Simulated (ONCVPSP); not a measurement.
Building the ONCV potential for Pt (PBEsol, scalar-relativistic).

Pt (Z = 78), optimised norm-conserving Vanderbilt (ONCV), made with ONCVPSP 4.0.1 (PBEsol, scalar-relativistic). Core [Kr] 4d10 4f14, reference 5s2 5p6 5d8 6s2. Waves: 5s+6s: rc 1.65 bohr, ncon 4, nbas 7, qcut 5.6 1/bohr, 3 projectors, debl 2.4 Ha; 5p: rc 1.55 bohr, ncon 4, nbas 7, qcut 9.5 1/bohr, 2 projectors, debl 3.2 Ha; 5d: rc 1.40 bohr, ncon 3, nbas 6, qcut 7.5 1/bohr, 1 projector. Local part: polynomial inside 0.90 bohr (lpopt 4, dvloc0 1 Ha). Core correction: Teter function, fcfact 3.25, rcfact 1.75.

All-electron outer shells of the reference configuration (PBEsol, scalar-relativistic, ld1.x):

```
shell  level (eV)  outermost node (bohr)  outermost maximum (bohr)
   5s     -104.62                   0.49                      0.87
   4f      -72.98                      –                      0.38
   5p      -58.61                   0.53                      0.98
   5d       -8.07                   0.57                      1.24
   6s       -6.55                   1.14                      2.32
```

Question: Does the generator finish with these settings?

Answer: Yes, a potential is produced and its reference levels are reproduced.

Question: Estimate the cutoffs (Ha) at which the residual kinetic energy of the hardest occupied pseudo-wave falls to 1 and 0.1 mHa per electron.

Answer: 29 Ha and 50 Ha.

Question: What does a ghost test show?

Answer: No bound ghost flagged; GHOST(+) flagged for s at 308.6 eV.

Question: Tests: 5s2 5p6 5d9 6s1; 5s2 5p6 5d9 6s0; 5s2 5p6 5d8 6s0; 5s2 5p6 5d6 6s0. Which has the largest error in its energy relative to the reference configuration, and how large is it?

Answer: 5s2 5p6 5d6 6s0, with -57 meV (all-electron minus pseudo) on +106.17 eV.

Timing: the ONCVPSP run behind this took 4.8 s (wall time) on one thread (processor not recorded).
